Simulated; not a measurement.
Values are calculated unless marked as measured or tabulated.
Task: The radon ion Rn3+, 83 electrons, occupied as [Hg] 6p3. Level of theory: scalar-relativistic Kohn-Sham, r2SCAN, spin-polarised, spherical densities, finite nucleus; open shells are filled with parallel spins first (spin-orbit coupling, left out, can overturn this in heavy ions); meta-GGA in the generalised Kohn-Sham scheme; Fermi nuclear charge, rms radius 5.6915 fm (a radial shooting solver on a logarithmic mesh with Libxc functionals). Some entries of the table are withheld. Estimate them.

orbital,occ.,eigenvalue (eV),r(max) (bohr),<r> (bohr)
1s up,1,-98700.77,0.009126,0.01504
1s down,1,-98700.63,0.009126,0.01504
2s up,1,-18032.35,0.05340,0.06324
2s down,1,-18032.34,0.05340,0.06324
2p up,3,-15297.56,0.04490,0.05800
2p down,3,-15297.49,0.04490,0.05800
3s up,1,-4459.400,0.1506,0.1630
3s down,1,-4459.358,0.1506,0.1630
3p up,3,-3682.987,0.1518,0.1659
3p down,3,-3682.930,0.1518,0.1659
3d up,5,-2936.266,0.1240,0.1506
3d down,5,-2936.206,0.1240,0.1506
4s up,1,-1094.915,0.3374,0.3565
4s down,1,-1094.799,0.3374,0.3565
4p up,3,-839.6809,0.3574,0.3813
4p down,3,-839.5648,0.3574,0.3812
4d up,5,-557.4776,0.3620,0.3986
4d down,5,-557.3441,0.3621,0.3985
4f up,7,-250.4643,0.3215,0.4072
4f down,7,-250.3134,0.3215,0.4071
5s up,1,-236.4962,0.7206,0.7707
5s down,1,-236.1494,0.7209,0.7713
5p up,3,-162.0139,0.8003,0.8710
5p down,3,-161.7840,0.8010,0.8711
5d up,5,(1),0.9329,(2)
5d down,5,(3),0.9325,(4)
6s up,1,-52.7911,1.633,1.795
6s down,1,-49.4812,1.604,1.757
6p up,3,-36.1827,1.946,2.148
6p down,0,-32.1514,1.925,2.129

Result: 
(1) 5d up eigenvalue (eV): -78.5781
(2) 5d up <r> (bohr): 1.074
(3) 5d down eigenvalue (eV): -78.1262
(4) 5d down <r> (bohr): 1.064

Timing: the calculation behind this took 0.27 s of wall time on one thread (processor not recorded).
